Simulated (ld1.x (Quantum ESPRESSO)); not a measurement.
Am: RRKJ pseudisation with PBE, scalar-relativistic reference atom.

ld1.x (Quantum ESPRESSO) 7.5 input, shortened:

```
&input
   title='Am', zed=95., rel=1, dft='PBE', iswitch=3,
   config='[Rn] 5f7 6d0 7s2 7p0'
 /
 &inputp
   pseudotype=2, tm=.false., lloc=1,
   nlcc=.false.
 /
4
6S  1  0   2.00   0.00  2.10  2.10  0.0
5D  3  2  10.00   0.00  1.05  1.05  0.0
5F  4  3   7.00   0.00  1.25  1.25  0.0
6P  2  1   6.00   0.00  2.35  2.35  0.0
 &test
   configts(1)='5d10 5f7 6s2 6p6 6d0 7s2 7p0'
 /
```

Occupied shells without a wave of their own: 7s. They enter only through the test configuration that unscreens the potential.

All-electron outer shells of the reference configuration (PBE, scalar-relativistic, ld1.x):

| shell | level (eV) | outermost node (bohr) | outermost maximum (bohr) |
| --- | --- | --- | --- |
| 5s | -353.17 | 0.35 | 0.60 |
| 5p | -232.76 | 0.39 | 0.67 |
| 5d | -111.16 | 0.41 | 0.75 |
| 6s | -50.82 | 0.73 | 1.26 |
| 6p | -22.86 | 0.83 | 1.52 |
| 7s | -3.88 | 1.66 | 3.43 |
| 5f | -2.53 | 0.41 | 0.96 |
| 6d | -1.18 | 1.01 | 2.45 |
| 7p | -0.94 | 2.15 | 5.12 |

Q: Does the generator finish with these settings?

A: Yes, a potential is produced.

Q: Estimate the cutoffs (Ry, on a coarse ladder) from which the occupation-weighted sum of valence levels, in a spherical-Bessel basis at the reference potential, stays within 10 and 1 mRy of its value at 400 Ry.

A: 180 Ry and 300 Ry.

Q: Does the potential have ghost states?

A: No extra level below or beside the all-electron valence levels (s, d, f, p tested).

Q: Which valence shell sets the plane-wave cutoff?

A: 5d: its level needs 180 Ry to come within 1 mRy, against 120 Ry for 5f.

No test is counted, since the test run did not reproduce the reference configuration.

Cost: the run behind this took 7.8 s of wall time on one thread (processor not recorded).
